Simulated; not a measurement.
Results of a calculation; reference values are marked as such.
Question: All-electron atom: the einsteinium ion Es4+ in [Rn] 5f9. Code: a radial shooting solver on a logarithmic mesh with Libxc functionals. Model: Dirac Kohn-Sham, LDA (Slater exchange, VWN5 correlation), spin-unpolarised, spherical densities, point nucleus; open shells fill j = l - 1/2 first. Some entries of the table are withheld. Estimate them.

orbital,occ.,eigenvalue (eV),r(max) (bohr),<1/r> (bohr^-1)
1s1/2,2,-138918.6,0.007039,141.8
2s1/2,2,-26733.08,0.04318,36.45
2p1/2,2,(1),0.03012,36.27
2p3/2,4,(2),0.04003,24.82
3s1/2,2,-6936.261,0.1225,13.11
3p1/2,2,-6527.749,0.1129,12.98
3p3/2,4,-5223.941,0.1324,9.936
3d3/2,4,-4599.435,0.1011,(3)
3d5/2,6,-4347.272,0.1062,(4)
4s1/2,2,-1873.799,0.2717,5.620
4p1/2,2,-1686.383,0.2670,(5)
4p3/2,4,-1333.755,0.3041,(6)
4d3/2,4,-1042.668,0.2907,(7)
4d5/2,6,-979.8255,0.3010,(8)
4f5/2,6,(9),0.2513,(10)
4f7/2,8,(11),0.2557,(12)
5s1/2,2,-465.5797,0.5533,2.550
5p1/2,2,-388.8249,0.5652,2.435
5p3/2,4,-297.5540,0.6393,2.034
5d3/2,4,-186.3826,0.6776,1.818
5d5/2,6,-172.8030,0.7008,1.738
6s1/2,2,-102.4468,1.152,1.084
6p1/2,2,-78.8200,1.241,0.9734
6p3/2,4,-62.9494,1.437,0.8117
5f5/2,6,-51.0086,0.8294,1.262
5f7/2,3,-48.9885,0.8458,1.230

Answer: 
(1) 2p1/2 eigenvalue (eV): -25830.48
(2) 2p3/2 eigenvalue (eV): -20278.70
(3) 3d3/2 <1/r> (bohr^-1): 9.843
(4) 3d5/2 <1/r> (bohr^-1): 9.282
(5) 4p1/2 <1/r> (bohr^-1): 5.499
(6) 4p3/2 <1/r> (bohr^-1): 4.452
(7) 4d3/2 <1/r> (bohr^-1): 4.281
(8) 4d5/2 <1/r> (bohr^-1): 4.083
(9) 4f5/2 eigenvalue (eV): -595.9198
(10) 4f5/2 <1/r> (bohr^-1): 3.843
(11) 4f7/2 eigenvalue (eV): -578.5716
(12) 4f7/2 <1/r> (bohr^-1): 3.769

The calculation behind this took 0.29 s (wall time) on one thread (processor not recorded).
